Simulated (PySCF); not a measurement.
Isomers of C8H11F3, from PySCF, PBE0-D3(BJ)/def2-SVP geometry optimisation, gas phase. One conformer each, no zero-point energy, no frequencies.

Task: Which isomer lies lowest at this level?
A. `[CH2:1]=[CH:2][C@H:3]([CH2:4][C:5]([F:6])([F:7])[F:8])[C:9](=[CH2:10])[CH3:11]` with C1–C2–C3–C4 -123°, C2–C3–C4–C5 68°, C2–C3–C9–C10 107°: A = 1658, B = 701.6, C = 581.4 MHz, dipole 2.12 D
B. `[CH3:1][CH2:2][C@:3]12[CH2:4][C@:5]([C:6]([F:7])([F:8])[F:9])([CH2:10]1)[CH2:11]2` with C1–C2–C3–C4 60°: A = 2617, B = 615.3, C = 602.3 MHz, dipole 2.78 D
C. `[CH2:1]=[CH:2][C:3]([F:4])([F:5])[CH2:6]/[CH:7]=[C:8](/[CH3:9])[CH2:10][F:11]` with C1–C2–C3–F4 121°, C2–C3–C6–C7 65°, C3–C6–C7–C8 -100°, C7–C8–C10–F11 6°: A = 1554, B = 700.8, C = 662.9 MHz, dipole 3.63 D

Result: A. That is `C=C[C@H](CC(F)(F)F)C(=C)C`, 7.6 kcal/mol below the next.

```
                       SMILES                                                                      mapped SMILES      E (Eh)  relative (kcal/mol)  relative (kJ/mol)  dipole (D)
    C=C[C@H](CC(F)(F)F)C(=C)C     [CH2:1]=[CH:2][C@H:3]([CH2:4][C:5]([F:6])([F:7])[F:8])[C:9](=[CH2:10])[CH3:11]  -609.88690                  0.0                0.0        2.12
CC[C@]12C[C@](C(F)(F)F)(C1)C2  [CH3:1][CH2:2][C@:3]12[CH2:4][C@:5]([C:6]([F:7])([F:8])[F:9])([CH2:10]1)[CH2:11]2  -609.87480                  7.6               31.8        2.78
        C=CC(F)(F)C/C=C(/C)CF      [CH2:1]=[CH:2][C:3]([F:4])([F:5])[CH2:6]/[CH:7]=[C:8](/[CH3:9])[CH2:10][F:11]  -609.86601                 13.1               54.9        3.63
```

Run times: 3 timed runs behind this (PBE0-D3(BJ)/def2-SVP geometry optimisation; inputs of 22 atoms) took 3.4 to 7.8 min of wall time each, on 1 to 2 threads of Arm Neoverse N1 or Intel Xeon Platinum 8581C (where recorded). Some hosts were shared, so the times are rough.
